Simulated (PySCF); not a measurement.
Al(H)3(OMe2) (C₂H₉AlO), SMILES COC.[AlH3] (of its parts, which are bonded in the computed structure), neutral, multiplicity 1.

Geometry optimised at PBE0-D3(BJ)/def2-SVP.

Calculation: B3LYP/def2-TZVP (PySCF).

The molecule is in vacuum.

```yaml
total_energy: -399.35919 hartree
point_group: Cs
highest_occupied_level: -7.19 eV
lowest_empty_level: -0.07 eV
orbital_gap: 7.12 eV
dipole_moment: 5.07 D
quadrupole, principal values (traceless, Buckingham form, about the centre of nuclear charge): -3.65, 0.81, 2.84 D·Å
mean_static_polarisability: 60.9 bohr³ (9.02 Å³)
polarisability_principal_values: 56.5, 62.4, 63.8 bohr³
```
